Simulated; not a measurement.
Results of a calculation; reference values are marked as such.
Species: Cf XCVIII. Configuration: 1s1.

Level of theory: scalar-relativistic Kohn-Sham, LB94 model potential, spin-polarised, spherical densities, finite nucleus; open shells are filled with parallel spins first (spin-orbit coupling, left out, can overturn this in heavy ions); Fermi nuclear charge, rms radius 5.84 fm (estimated from 0.836 A^(1/3) + 0.57 fm) (a radial shooting solver on a logarithmic mesh with Libxc functionals).

Energy parts (hartree):
| part | energy |
|---|---|
| kinetic | 7998.4809 |
| electron-nucleus | -13637.9083 |
| Hartree | 39.3475 |
(The LB94 potential has no energy functional, so no total or exchange-correlation energy is given.)

Orbitals (lengths in bohr, moments of r in powers of bohr; <r^-3> diverges for s and p1/2; r(max) is where P^2 peaks; r(90%) holds 90 % of the orbital's charge):
orbital,occ.,eigenvalue (hartree),r(90%),<1/r>,r(max),<r^-3>
1s up,1,-5631.814,0.0229,139.3,0.007155,-
2s up,0,-1463.227,0.0772,34.58,0.04212,-
2p up,0,-1288.683,0.0750,27.89,0.03599,73490

The highest occupied level is 1s up at -153249 eV. The spin density at the nucleus is 4823858 e/bohr^3 (1s 4823858). Summed over all electrons, <r^2> = 0.0002131 bohr^2, which gives a Langevin (diamagnetic) susceptibility term of -0.000169 x 10^-6 cm^3/mol. Spin moment in Bohr magnetons: 1.

Run time: the calculation behind this took 0.05 s (wall time) on one thread (processor not recorded).
